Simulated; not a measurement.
Job for the program: R-PBE0/def2-TZVPP on F16Ti4 (SMILES [F][Ti]1([F])([F])<-[F][Ti]([F])([F])([F])<-[F][Ti]([F])([F])([F])<-[F][Ti]([F])([F])([F])<-[F]1).

Input:
```yaml
crystal:
  periodic: [false, false, false]
  atoms:
    - {symbol: Ti, position_ang: [2.50019395, -0.00000000, 0.00000000]}
    - {symbol: F, position_ang: [1.88619957, 0.00000000, 1.62927810]}
    - {symbol: F, position_ang: [1.88619957, 0.00000000, -1.62927810]}
    - {symbol: F, position_ang: [4.22048931, -0.00000000, 0.00000000]}
    - {symbol: Ti, position_ang: [0.00000000, 2.50019394, -0.00000000]}
    - {symbol: F, position_ang: [-0.00000000, 1.88619957, 1.62927810]}
    - {symbol: F, position_ang: [-0.00000000, 1.88619957, -1.62927810]}
    - {symbol: F, position_ang: [-0.00000000, 4.22048931, -0.00000000]}
    - {symbol: Ti, position_ang: [-2.50019395, -0.00000000, 0.00000000]}
    - {symbol: F, position_ang: [-1.88619957, 0.00000000, 1.62927810]}
    - {symbol: F, position_ang: [-1.88619957, -0.00000000, -1.62927810]}
    - {symbol: F, position_ang: [-4.22048931, 0.00000000, 0.00000000]}
    - {symbol: Ti, position_ang: [-0.00000000, -2.50019394, -0.00000000]}
    - {symbol: F, position_ang: [-0.00000000, -1.88619957, 1.62927810]}
    - {symbol: F, position_ang: [0.00000000, -1.88619957, -1.62927810]}
    - {symbol: F, position_ang: [0.00000000, -4.22048931, -0.00000000]}
    - {symbol: F, position_ang: [1.89472299, 1.89472299, 0.00000000]}
    - {symbol: F, position_ang: [-1.89472299, 1.89472299, -0.00000000]}
    - {symbol: F, position_ang: [-1.89472299, -1.89472299, 0.00000000]}
    - {symbol: F, position_ang: [1.89472299, -1.89472299, 0.00000000]}
basis:
  gaussian:
    orbitals: def2-TZVPP
hamiltonian:
  xc: {name: PBE0}
scf: {lower_state_search: off}
```

Output:

```
WARN dft: RAYON_NUM_THREADS=8 ignored (pool sized by the plan → 8); use --threads N
Functional definition: PBE0
these checks for a lower state are left out or cut short: stability, starts, cluster_reference, orbital_swaps, neighbouring_geometries, increment
integrals: 3.74 GiB planned
4544 factors; their error is unknown
mean field: 11.79 GiB planned
mean field evaluation 1: about -135885.5274 eV, gradient 1.5e2 eV
mean field evaluation 2: about -135017.3615 eV, gradient 8.8e2 eV
mean field evaluation 4: about -135915.8993 eV, gradient 3.7e1 eV
mean field evaluation 8: about -135917.9779 eV, gradient 1.3e-1 eV
mean field evaluation 16: about -135918.6386 eV, gradient 6.6e-4 eV
mean field -135918.63857365 eV, -4994.9178386194 hartree, gradient 5.6e-6 eV, S^2 0.000000; 0 other end points of the search recorded, 0 dependent functions left out
reference -135918.63865515 eV, -4994.9178416144 hartree; 116, 116 occupied and 636, 636 virtual orbitals, 4544 factors
Total energy: -135918.63865515 eV, -4994.9178416144 hartree
Checks for a lower state left out: stability, starts, cluster_reference, orbital_swaps, neighbouring_geometries, increment
```

The run converged.

Cost: about 4 core-minutes (a rough figure).
